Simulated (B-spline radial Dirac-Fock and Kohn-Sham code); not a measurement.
Binding energies of Fm⁺ in different valence configurations

Calculated with a radial atomic solver, using Dirac-Fock ΔSCF + Breit + QED. Correlation and solid-state effects are left out.

Reference: the tabulated ground configuration [Rn] 5f12 7s1, with 1s 141930.6 eV, 2p3/2 20877.7 eV, 3s 7226.0 eV, 3d5/2 4505.4 eV, 5s 468.3 eV, 6p1/2 48.36 eV, Kα1 121052.9 eV, Kβ1 136504.3 eV, Lα1 16372.2 eV, Lβ2 19861.6 eV.

Shifts from the reference in eV.

```
    configuration  average energy      1s   2p3/2      3s   3d5/2      5s  6p1/2    Kα1    Kβ1    Lα1    Lβ2
        [Rn] 5f13           +2.80   -7.10   -7.52   -7.85   -7.81   -7.78  -5.28  +0.41  +0.74  +0.29  +0.30
    [Rn] 5f12 6d1           +3.19   -1.31   -1.40   -1.39   -1.38   -1.39  -1.28  +0.09  +0.07  -0.03  -0.04
[Rn] 5f10 6d2 7s1          +13.00  +12.26  +13.06  +13.93  +13.85  +13.42  +7.64  -0.79  -1.66  -0.79  -0.73
[Rn] 5f11 6d1 7s1           +4.57   +6.07   +6.45   +6.86   +6.82   +6.66  +3.90  -0.38  -0.79  -0.37  -0.36
```
